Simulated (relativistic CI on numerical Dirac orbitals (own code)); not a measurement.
# Line list: Forbidden lines, Es XCII

Method of calculation: Dirac-Coulomb-Breit CI, KLI orbitals optimised for each configuration, model QED (radiative potential, 1s self-energy scaled to tabulated hydrogen-like ionisation energies), unscaled Slater integrals (own radial code, finite nucleus).

Configurations in the expansion (outside the closed core 1s2): 2s2 2p4, 2s 2p5, 2p6, 2s2 2p3 3s, 2s2 2p3 3p, 2s2 2p3 3d, 2p5 3s, 2p5 3p, 2p5 3d, 2s 2p4 3s, 2s 2p4 3p, 2s 2p4 3d, 2s2 2p3 4s, 2s2 2p3 4p, 2s2 2p3 4d, 2s2 2p3 4f. Levels of other configurations are missing.

```tsv
λ vac (nm)	Lower	Upper	Type	A (s⁻¹)	log gf
0.05440	2s2 2p4 3P_2 [1]	2s2 2p3 3p 3D_3 [60]	E2	4.71e+12	-2.83
0.05441	2s2 2p4 3P_2 [1]	2s2 2p3 3p 3F_4 [59]	E2	8.48e+12	-2.47
0.05441	2s2 2p4 3P_2 [1]	2s2 2p3 3p 1P_1 [58]	E2	5.02e+12	-3.18
0.05444	2s2 2p4 3P_2 [1]	2s2 2p3 3p 3P_2 [57]	E2	3.09e+12	-3.16
0.05445	2s2 2p4 3P_2 [1]	2s2 2p3 3p 5P_3 [55]	E2	3.58e+12	-2.95
0.07227	2s2 2p4 3P_2 [1]	2s2 2p3 3p 3P_0 [18]	E2	1.62e+13	-2.90
0.07239	2s2 2p4 1D_2 [4]	2s2 2p3 3p 3P_1 [61]	E2	5.64e+12	-2.88
0.07263	2s2 2p4 3P_2 [1]	2s2 2p3 3p 3P_1 [16]	E2	6.36e+12	-2.82
0.07264	2s2 2p4 3P_2 [1]	2s2 2p3 3p 3D_3 [15]	E2	6.35e+12	-2.45
0.07267	2s2 2p4 1D_2 [4]	2s2 2p3 3p 3D_3 [60]	E2	1.85e+12	-2.99
0.07267	2s2 2p4 3P_1 [3]	2s2 2p3 3p 3P_2 [57]	E2	2.67e+12	-2.98
0.07267	2s2 2p4 1D_2 [4]	2s2 2p3 3p 3F_4 [59]	E2	3.15e+12	-2.65
0.07268	2s2 2p4 3P_1 [3]	2s2 2p3 3p 5P_3 [55]	E2	1.78e+12	-3.01
0.07286	2s2 2p4 1S_0 [2]	2s2 2p3 3p 3P_2 [17]	E2	3.22e+12	-2.89
0.08008	2s2 2p4 1D_2 [4]	2s2 2p3 3p 3P_2 [36]	E2	5.07e+12	-2.61
0.08041	2s2 2p4 3P_2 [1]	2s2 2p3 3p 3P_1 [14]	E2	7.38e+12	-2.67
0.08042	2s2 2p4 3P_2 [1]	2s2 2p3 3p 3D_2 [13]	E2	1.02e+13	-2.30
0.08049	2s2 2p4 3P_1 [3]	2s2 2p3 3p 3F_2 [34]	E2	6.51e+12	-2.50
0.08051	2s2 2p4 1D_2 [4]	2s2 2p3 3p 3F_3 [35]	E2	8.72e+12	-2.23
0.08092	2s2 2p4 1S_0 [2]	2s2 2p3 3p 3D_2 [13]	E2	2.84e+12	-2.86
```

Terms are leading LS components. Brackets give the number of a level in order of energy, since labels repeat. The list gives strong lines, with weight on those to low levels, among the lowest 200 of 342 levels, so that lines to higher ones, which can be the strongest, are missing. Levels whose partners in the same complex of configurations lie outside the list can be far off, and so can their lines. Rates are taken at the computed energies, electric ones in the length gauge.

At this charge energies of transitions that change n are usually good to better than 1 %, and those within a shell (Δn = 0) to a few per cent.

LS names give the leading component of a level, which can be under half, so a name can repeat, a term be missing and a line seem to break the LS rules.

The run behind this needed 1.7 s (wall time) on one thread (processor not recorded).
